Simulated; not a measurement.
`[F][Mg-]1[O]C=CC=[O+]1` + HBr → `[F][Mg][Br]` + `O=C/C=C\O` at 700 K and 1 bar (ligand exchange at a Mg–O bond).

Computed with an electronic-structure code on PBE0-D4/def2-TZVP structures; ΔE is electronic, products minus reactants. CBS: MP2 limit from def2 TZ/QZ plus the TZ coupled-cluster correction, frozen cores. For Br, Mg outer-core shells are correlated without core-valence functions, which leaves a few kJ/mol of doubt a bond. Scalar relativity is left out up to krypton. One conformer a species, not always the lowest.

```json
{"species": "`[F][Mg-]1[O]C=CC=[O+]1`", "CCSD(T)/CBS energy (Eh)": "-566.13969", "H − E (kJ/mol)": "237.0", "S (J/(mol·K))": "467.4"}
{"species": "HBr", "CCSD(T)/CBS energy (Eh)": "-2573.91920", "H − E (kJ/mol)": "36.5", "S (J/(mol·K))": "223.7"}
{"species": "`[F][Mg][Br]`", "CCSD(T)/CBS energy (Eh)": "-2873.15166", "H − E (kJ/mol)": "45.1", "S (J/(mol·K))": "326.4"}
{"species": "`O=C/C=C\\O`", "CCSD(T)/CBS energy (Eh)": "-266.88308", "H − E (kJ/mol)": "235.0", "S (J/(mol·K))": "375.8"}
```

H − E and S are ideal-gas, rigid-rotor, harmonic terms from PBE0-D4/def2-TZVP, for one conformer and one mirror image of each species. 1 Eh = 2625.50 kJ/mol, R = 8.31446 J/(mol·K).

**Question.** By hand: ΔE, ΔH, ΔS and ΔG.

**Answer.** ΔE = (-2873.15166) + (-266.88308) − (-566.13969) − (-2573.91920) = 0.02415 Eh = 63.4 kJ/mol. Δ(H − E) = 45.1 + 235.0 − 237.0 − 36.5 = 6.6, so ΔH = 70.0 kJ/mol. ΔS = 326.4 + 375.8 − 467.4 − 223.7 = 11.1 J/(mol·K). ΔG = 70.0 − 700 × (11.1)/1000 = 62.2 kJ/mol.

**Question.** By hand: the equilibrium constant, and the temperature at which ΔG would vanish if ΔH and ΔS stayed fixed.

**Answer.** log₁₀ K = −ΔG/(RT ln 10) = -4.6. ΔG = 0 at ΔH/ΔS = 6306 K, far beyond where these terms or the molecules hold.

The number of gas molecules stays the same, so ΔS is small and ΔH decides. A doubt of 5 kJ/mol in ΔE shifts log₁₀ K by 0.4 here. Other conformers and mirror images would add mixing entropy, several J/(mol·K) or more a flexible species. These are equilibria of isolated gas molecules and say nothing of rates. Largest T1 diagnostic: 0.018 (customary marks: 0.02 for closed shells, 0.045 for open ones).

Wall-clock times of runs on species here (2 to 10 atoms): PBE0-D4/def2-TZVP relaxation (4 runs), 2.5 to 33 s each; PBE0-D4/def2-TZVP vibrational analysis (4 runs), 3.5 s to 3.1 min each. They ran on 2 to 4 threads of AMD EPYC 7R13 or Arm Neoverse V2 (where recorded). Some hosts were shared, and the program was a development build.
